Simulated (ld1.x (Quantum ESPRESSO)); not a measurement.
# fermium (Fm) TM: all-electron and pseudo phase curves

| Quantity | Value |
| --- | --- |
| Element | fermium |
| Generator | ld1.x (Quantum ESPRESSO) 7.5 |
| Type | norm-conserving Troullier–Martins (Kleinman–Bylander form) |
| Functional | LDA (PZ) |
| Relativity | scalar-relativistic |
| Frozen core | [Xe] 4f14 5d10 |
| Valence charge | 22 |
| Reference configuration | 5f11 6s2 6p6 6d1 7s2 7p0 |
| Partial waves | 6s (bound): rc 1.65 bohr; 6p (bound): rc 2.45 bohr; 6d (bound): rc 2.45 bohr; 5f (bound): rc 1.20 bohr |
| Local potential | all-electron potential smoothed inside 1.95 bohr (lloc = -1) |
| Core correction | Bessel-smoothed model core inside 0.84 bohr |

Occupied shells without a wave of their own: 7s. They enter only through the test configuration that unscreens the potential, and ld1.x also counts them in the model core charge.

The phase is arctan(r·u′/u) with u = r·R(r), unwrapped; energies in Ry, scanned from -7 to 5 Ry. A pole is an energy at which the radial function vanishes at the test radius. The pseudo phase is shifted by a multiple of π to meet the all-electron one at the reference energy, and phase errors are pseudo minus all-electron; the curves can meet again beyond the range given. Levels narrower than the energy grid can be missing from the lists of poles.

**Question.** For each channel, where are the poles, and over which energies does the pseudopotential scatter like the atom?

**Answer.**

| channel | radius (bohr) | reference energy (Ry) | poles, all-electron | poles, pseudo | unbroken range about the reference energy with phases within 0.05 rad | phase error 1 Ry above the reference energy (rad) |
| --- | --- | --- | --- | --- | --- | --- |
| s | 2.65 | -4.74 | -4.69, 3.13 | -4.69, 3.49 | below -0.6 | +0.001 |
| p | 2.65 | -2.09 | -1.78 | -1.78, 4.31 | below 0.7 | -0.003 |
| d | 2.65 | -0.13 | 1.25 | 1.22 | below 3.1 | -0.003 |
| f | 2.65 | -0.72 | -0.65, 4.89 | -0.65 | below 1.5 | +0.004 |

ld1.x takes every shell without a wave as core, so the model core holds the 7s electrons as well and exchange and correlation see them twice. This cancels in the reference configuration, but the file is broken for other ones, and its errors say nothing about a proper core correction.

Phases in the p channel:

```csv
E (Ry),all-electron,pseudo
-7.00,1.416,1.416
-6.74,1.412,1.412
-6.48,1.408,1.408
-6.22,1.404,1.403
-5.96,1.399,1.399
-5.70,1.394,1.393
-5.44,1.388,1.388
-5.18,1.381,1.381
-4.92,1.374,1.374
-4.66,1.365,1.365
-4.40,1.355,1.355
-4.14,1.343,1.343
-3.88,1.328,1.328
-3.62,1.309,1.308
-3.36,1.282,1.282
-3.10,1.242,1.241
-2.84,1.169,1.167
-2.58,0.987,0.985
-2.32,0.046,0.042
-2.06,-1.314,-1.314
-1.80,-1.562,-1.562
-1.54,-1.654,-1.655
-1.28,-1.707,-1.709
-1.02,-1.747,-1.750
-0.76,-1.782,-1.786
-0.50,-1.816,-1.822
-0.24,-1.854,-1.863
0.02,-1.897,-1.911
0.28,-1.951,-1.974
0.54,-2.023,-2.061
0.80,-2.124,-2.193
1.06,-2.278,-2.413
1.32,-2.530,-2.801
1.58,-2.938,-3.371
1.84,-3.456,-3.870
2.10,-3.876,-4.167
2.36,-4.136,-4.338
2.62,-4.295,-4.444
2.88,-4.398,-4.517
3.14,-4.468,-4.570
3.40,-4.521,-4.611
3.66,-4.560,-4.645
3.92,-4.592,-4.674
4.18,-4.618,-4.700
4.44,-4.640,-4.724
4.70,-4.660,-4.748
4.96,-4.676,-4.772
```

The run behind this needed 2.5 s of wall time on one thread (processor not recorded).
